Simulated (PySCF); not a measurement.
Isomers of C4H12AlN, mass 101.079 u with the commonest isotopes. Level of theory: PySCF, PBE0-D3(BJ)/def2-SVP geometry optimisation, gas phase. One conformer each, none proved a minimum here; rigid rotors.

**Question.** Order these by radius of gyration √(Σ m r²/M), largest first.
A. `[CH3:1]/[CH:2]=[CH:3]\[CH2:4][AlH2-:5][NH3+:6]` with C2–C3–C4–Al5 95°, C3–C4–Al5–N6 -40°
B. AlEt2(NH2), `C[CH2][Al]([NH2])[CH2]C`
C. `[CH3:1]/[CH:2]=[CH:3]/[CH2:4][AlH2-:5][NH3+:6]` with C2–C3–C4–Al5 97°, C3–C4–Al5–N6 -47°
D. `[CH3:1][CH2:2][CH2:3][N:4]([CH3:5])[AlH2:6]` with C1–C2–C3–N4 -67°, C2–C3–N4–C5 169°
E. `[NH3+:1][AlH2-:2][CH:3]1[CH2:4][CH2:5][CH2:6]1` with N1–Al2–C3–C4 -132°, Al2–C3–C4–C5 -96°, C3–C4–C5–C6 -21°, C4–C5–C6–C3 21°, Al2–C3–C6–C5 96°

**Answer.** B (2.137 Å), C (2.088 Å), E (2.001 Å), A (1.955 Å), D (1.898 Å).

**Question.** Order these by rotational constant C, smallest first.
A. `[CH3:1]/[CH:2]=[CH:3]\[CH2:4][AlH2-:5][NH3+:6]` with C2–C3–C4–Al5 95°, C3–C4–Al5–N6 -40°
B. AlEt2(NH2) (`C[CH2][Al]([NH2])[CH2]C`)
C. `[CH3:1]/[CH:2]=[CH:3]/[CH2:4][AlH2-:5][NH3+:6]` with C2–C3–C4–Al5 97°, C3–C4–Al5–N6 -47°
D. `[CH3:1][CH2:2][CH2:3][N:4]([CH3:5])[AlH2:6]` with C1–C2–C3–N4 -67°, C2–C3–N4–C5 169°
E. `[NH3+:1][AlH2-:2][CH:3]1[CH2:4][CH2:5][CH2:6]1` with N1–Al2–C3–C4 -132°, Al2–C3–C4–C5 -96°, C3–C4–C5–C6 -21°, C4–C5–C6–C3 21°, Al2–C3–C6–C5 96°

**Answer.** B (1110 MHz), C (1201 MHz), E (1396 MHz), A (1434 MHz), D (1490 MHz).

**Question.** Order these by dipole moment, smallest first.
A. `[NH3+:1][AlH2-:2][CH:3]1[CH2:4][CH2:5][CH2:6]1` with N1–Al2–C3–C4 -132°, Al2–C3–C4–C5 -96°, C3–C4–C5–C6 -21°, C4–C5–C6–C3 21°, Al2–C3–C6–C5 96°
B. `[CH3:1]/[CH:2]=[CH:3]\[CH2:4][AlH2-:5][NH3+:6]` with C2–C3–C4–Al5 95°, C3–C4–Al5–N6 -40°
C. `C[CH2][Al]([NH2])[CH2]C` (AlEt2(NH2))
D. `[CH3:1][CH2:2][CH2:3][N:4]([CH3:5])[AlH2:6]` with C1–C2–C3–N4 -67°, C2–C3–N4–C5 169°

**Answer.** C (0.68 D), D (1.29 D), B (4.41 D), A (5.65 D).

```
                  SMILES  point group  Ia (u·Å²)  Ib (u·Å²)  Ic (u·Å²)      κ  μa (D)  μb (D)  μc (D)
C/C=C\[CH2][AlH2-][NH3+]           C1     130.15     289.99     352.52  -0.75    2.12    3.81    0.66
 C[CH2][Al]([NH2])[CH2]C            –      95.43     372.33     455.31  -0.88    0.01    0.68    0.01
         CCC[N](C)[AlH2]           C1     141.87     247.09     339.09  -0.46    0.58    1.15    0.04
  [NH3+][AlH2-][CH]1CCC1            –      87.47     359.97     361.96  -1.00    4.28    0.80    3.61
C/C=C/[CH2][AlH2-][NH3+]           C1     113.61     346.73     420.83  -0.84    2.04    3.80    1.04
   C[N@H+]([AlH3-])C1CC1           C1     117.96     268.68     354.19  -0.68    4.84    2.76    0.77
   C=CC[N@@H+](C)[AlH3-]           C1      99.91     363.37     428.84  -0.89    5.03    2.61    0.55
```

Run times: 7 timed runs behind this (PBE0-D3(BJ)/def2-SVP geometry optimisation; inputs of 18 atoms) took 69 s to 3.2 min of wall time each (median 1.9 min), on one thread of Arm Neoverse V1 (where recorded). Some hosts were shared, so the times are rough.
